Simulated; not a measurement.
Species: Ra2+. Configuration: [Hg] 6p5 7p1 (not the ground configuration).

All-electron calculation, Dirac Kohn-Sham, PBE, spin-unpolarised, spherical densities, finite nucleus; open shells are shared between the two j in proportion to 2j + 1; Fermi nuclear charge, rms radius 5.7211 fm. Program: a radial shooting solver on a logarithmic mesh with Libxc functionals.

Energy parts (hartree):
total: -25037.3660
kinetic: 29958.2748
electron-nucleus: -63947.5040
Hartree: 9392.8085
exchange-correlation: -440.9453

Orbitals (lengths in bohr, moments of r in powers of bohr; r(90%) holds 90 % of the orbital's charge):
| orbital | occ. | eigenvalue (hartree) | r(90%) | <1/r> | small-component weight |
|---|---|---|---|---|---|
| 1s1/2 | 2 | -3818.934 | 0.0269 | 113.4 | 1.15e-01 |
| 2s1/2 | 2 | -701.7199 | 0.0953 | 28.42 | 2.68e-02 |
| 2p1/2 | 2 | -676.1850 | 0.0829 | 28.39 | 2.70e-02 |
| 2p3/2 | 4 | -563.1821 | 0.0957 | 21.65 | 2.32e-02 |
| 3s1/2 | 2 | -174.5369 | 0.232 | 10.38 | 9.14e-03 |
| 3p1/2 | 2 | -162.8302 | 0.224 | 10.30 | 9.10e-03 |
| 3p3/2 | 4 | -137.1085 | 0.248 | 8.523 | 8.00e-03 |
| 3d3/2 | 4 | -118.0766 | 0.223 | 8.426 | 7.89e-03 |
| 3d5/2 | 6 | -112.7418 | 0.229 | 8.052 | 7.60e-03 |
| 4s1/2 | 2 | -43.31329 | 0.493 | 4.438 | 3.25e-03 |
| 4p1/2 | 2 | -38.09178 | 0.497 | 4.331 | 3.16e-03 |
| 4p3/2 | 4 | -31.54382 | 0.547 | 3.719 | 2.73e-03 |
| 4d3/2 | 4 | -23.08971 | 0.561 | 3.533 | 2.52e-03 |
| 4d5/2 | 6 | -21.87311 | 0.576 | 3.402 | 2.42e-03 |
| 4f5/2 | 6 | -10.80817 | 0.602 | 3.112 | 2.07e-03 |
| 4f7/2 | 8 | -10.50567 | 0.610 | 3.063 | 2.03e-03 |
| 5s1/2 | 2 | -9.52547 | 1.04 | 1.926 | 9.83e-04 |
| 5p1/2 | 2 | -7.58080 | 1.10 | 1.813 | 8.93e-04 |
| 5p3/2 | 4 | -6.14404 | 1.21 | 1.590 | 7.53e-04 |
| 5d3/2 | 4 | -3.31275 | 1.43 | 1.354 | 5.68e-04 |
| 5d5/2 | 6 | -3.10809 | 1.48 | 1.306 | 5.38e-04 |
| 6s1/2 | 2 | -1.90555 | 2.35 | 0.7966 | 2.25e-04 |
| 6p1/2 | 1.66667 | -1.37482 | 2.66 | 0.7013 | 1.77e-04 |
| 6p3/2 | 3.33333 | -1.14822 | 2.97 | 0.6184 | 1.43e-04 |
| 7p1/2 | 0.333333 | -0.41996 | 6.29 | 0.2828 | 3.49e-05 |
| 7p3/2 | 0.666667 | -0.38130 | 6.79 | 0.2590 | 3.03e-05 |

The highest occupied level is 7p3/2 at -10.376 eV. The electron density at the nucleus is 4.434e+06 e/bohr^3. The density falls to 0.001 e/bohr^3 at r = 4.89 bohr.

The run behind this took 0.18 s (wall time) on one thread (processor not recorded).
